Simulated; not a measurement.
`N#C[SiH3]` + `OCF` → `FCO[SiH3]` + `C#N` at 600 K and 1 bar (ligand exchange at the Si–C bond).

Program: an electronic-structure code. Geometries: PBE0-D4/def2-TZVP. ΔE: electronic, gas phase. CCSD(T)/CBS adds triple-zeta CCSD(T) − MP2 to the extrapolated MP2 energy (def2 sets, frozen cores). This one scheme is used for every species. Each species was taken in one conformer, which may not be the lowest.

```
    species  CCSD(T)/CBS energy (Eh)  H − E (kJ/mol)  S (J/(mol·K))
`N#C[SiH3]`               -383.61554           124.1          319.2
      `OCF`               -214.81254           149.8          300.3
`FCO[SiH3]`               -505.12324           208.5          388.9
      `C#N`                -93.32098            64.3          228.4
```

H − E and S are ideal-gas, rigid-rotor, harmonic terms from PBE0-D4/def2-TZVP, for one conformer and one mirror image of each species. 1 Eh = 2625.50 kJ/mol, R = 8.31446 J/(mol·K).

Problem. By hand: ΔE, ΔH, ΔS and ΔG.

Solution. ΔE = (-505.12324) + (-93.32098) − (-383.61554) − (-214.81254) = -0.01614 Eh = -42.4 kJ/mol. Δ(H − E) = 208.5 + 64.3 − 124.1 − 149.8 = -1.1, so ΔH = -43.5 kJ/mol. ΔS = 388.9 + 228.4 − 319.2 − 300.3 = -2.2 J/(mol·K). ΔG = -43.5 − 600 × (-2.2)/1000 = -42.2 kJ/mol.

Problem. By hand: the equilibrium constant, and the temperature at which ΔG would vanish if ΔH and ΔS stayed fixed.

Solution. log₁₀ K = −ΔG/(RT ln 10) = 3.7. ΔG = 0 at ΔH/ΔS = 19773 K, far beyond where these terms or the molecules hold.

The number of gas molecules stays the same, so ΔS is small and ΔH decides. A doubt of 5 kJ/mol in ΔE shifts log₁₀ K by 0.4 here. Other conformers and mirror images would add mixing entropy, several J/(mol·K) or more a flexible species. These are equilibria of isolated gas molecules and say nothing of rates. Largest T1 diagnostic: 0.014 (customary marks: 0.02 for closed shells, 0.045 for open ones).

Wall-clock times of runs on species here (3 to 9 atoms): PBE0-D4/def2-TZVP relaxation (4 runs), 1.3 to 45 s each; PBE0-D4/def2-TZVP vibrational analysis (4 runs), 3.6 s to 2 min each. They ran on 2 to 4 threads of Arm Neoverse V1 or Arm Neoverse V2 (where recorded). Some hosts were shared with other jobs. The program was a development build.
